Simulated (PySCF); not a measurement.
**Why did this PySCF run fail?**

```python
from pyscf import gto, scf

mol = gto.M(
    atom='Mo -0.1456 -0.2521 0; O -0.9793 -1.6962 0; Cl 2.1424 -0.2491 0; Cl -1.287 1.7309 0',
    basis='sbkjc',
    ecp={'Mo': 'sbkjc', 'O': 'sbkjc', 'Cl': 'sbkjc'},
    charge=0,
    spin=2,
    verbose=3,
)
mf = scf.ROHF(mol)
mf = mf.sfx2c1e()
mf.kernel()
mf.dip_moment()
print('orbital energies (hartree):', mf.mo_energy[..., max(0, mol.nelec[1]-3):mol.nelec[0]+3].round(4))
```

```bash
$ OMP_NUM_THREADS=1 python input.py
```

The log, shortened:

```
NotImplementedError
```

Task: Which setting is at fault, why, and what does a mended input give?

Result: The spin-free X2C (on): spin-free X2C needs an all-electron basis and cannot be joined with a core potential. With this edit
```diff
- mf = mf.sfx2c1e()
```
the run finishes: E(SCF) = -112.375521 Eh, μ(SCF) = 0.28 D.

No search for the lowest solution was made, and open d or f shells often end in a higher one.
